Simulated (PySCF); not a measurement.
Job file and geometry (Å, from PBE0-D3(BJ)/def2-SVP) of an NMR shielding run on PPAsSb tetrahedron, PySCF, GIAO B3LYP/pcSseg-1 Sb:def2-TZVP NMR shielding, core potentials past Kr, else non-relativistic, gas phase; density fitting, a coarse starting grid and PySCF grid level 2 are the driver's defaults:

```
{"job": {"kind": "nmr", "xc": "B3LYP", "basis": {"default": "pcSseg-1", "Sb": "def2-TZVP"}, "pop": false}, "charge": 0, "multiplicity": 1}
P     -1.162001     0.605888    -0.512904
P     -0.469908    -0.866500     1.004215
As     0.792671     1.061820     0.669619
Sb     0.839238    -0.801208    -1.160930
```

Question: Write the output of this run.

Answer: 
```
coarse grid: 28184 points
cycle   1  E = -3155.6933823019  dE = -3.553e+01  |g| = 3.593e+00  |ddm| = 1.562e+01
cycle   2  E = -3092.6061669744  dE =  6.309e+01  |g| = 1.396e+01  |ddm| = 2.808e+01
cycle   3  E = -3157.4208188078  dE = -6.481e+01  |g| = 1.924e+00  |ddm| = 2.607e+01
cycle   4  E = -3158.4689870640  dE = -1.048e+00  |g| = 9.328e-01  |ddm| = 4.294e+00
cycle   5  E = -3158.7338123266  dE = -2.648e-01  |g| = 4.488e-01  |ddm| = 1.900e+00
cycle   6  E = -3158.8015591015  dE = -6.775e-02  |g| = 2.150e-01  |ddm| = 7.311e-01
cycle   7  E = -3158.8124714530  dE = -1.091e-02  |g| = 3.105e-02  |ddm| = 2.409e-01
cycle   8  E = -3158.8123573500  dE =  1.141e-04  |g| = 3.522e-02  |ddm| = 8.581e-02
cycle   9  E = -3158.8127830361  dE = -4.257e-04  |g| = 5.046e-03  |ddm| = 4.766e-02
cycle  10  E = -3158.8127859078  dE = -2.872e-06  |g| = 1.624e-03  |ddm| = 5.686e-03
final grid: 50976 points
cycle  11  E = -3158.8126190701  dE =  3.400e-06  |g| = 3.364e-03  |ddm| = 6.756e-03
cycle  12  E = -3158.8125960480  dE =  2.302e-05  |g| = 8.615e-03  |ddm| = 1.607e-02
cycle  13  E = -3158.8126234796  dE = -2.743e-05  |g| = 5.106e-04  |ddm| = 1.129e-02
cycle  14  E = -3158.8126235228  dE = -4.316e-08  |g| = 1.625e-04  |ddm| = 7.430e-04
cycle  15  E = -3158.8126235320  dE = -9.247e-09  |g| = 2.112e-05  |ddm| = 2.250e-04
cycle  16  E = -3158.8126235321  dE = -1.137e-10  |g| = 4.933e-06  |ddm| = 2.829e-05
converged SCF energy = -3158.8126235321

GIAO shielding tensors (ppm)
atom      isotropic    diamagn.    paramagn.     s11        s22        s33       span
  0 P      752.022     963.549    -211.527    484.900    872.325    898.839    413.939
  1 P      751.849     963.550    -211.700    484.897    872.388    898.263    413.367
  2 As    2408.989    2878.167    -469.178   1713.691   2688.557   2824.719   1111.028
  3 Sb         nan         nan         nan        nan        nan        nan        nan
```

Question: Turn these shieldings into chemical shifts. Referencing at the same level of theory: 31P (σref 297.42) against H3PO4; 75As (σref 1863.78) against AsH3.

Answer: Averaging equivalent atoms: P 0/1: -454.5; As 2: -545 ppm. No reference was computed at this level for Sb. Experimental scales use liquid or dissolved standards, which lie at an offset from isolated H3PO4.

Sb is described by an effective core potential, so it has no shielding of its own here; spin–orbit effects on the atoms bonded to it, which can be large, are absent, and the values of these neighbours are rough. Relativistic effects, spin–orbit coupling among them, are left out; they matter for As and for the light atoms bonded to it.

Size and cost of the density-fitted run: 139 basis functions, 17 s wall time on 1 thread of an Arm Neoverse V1, shared host.
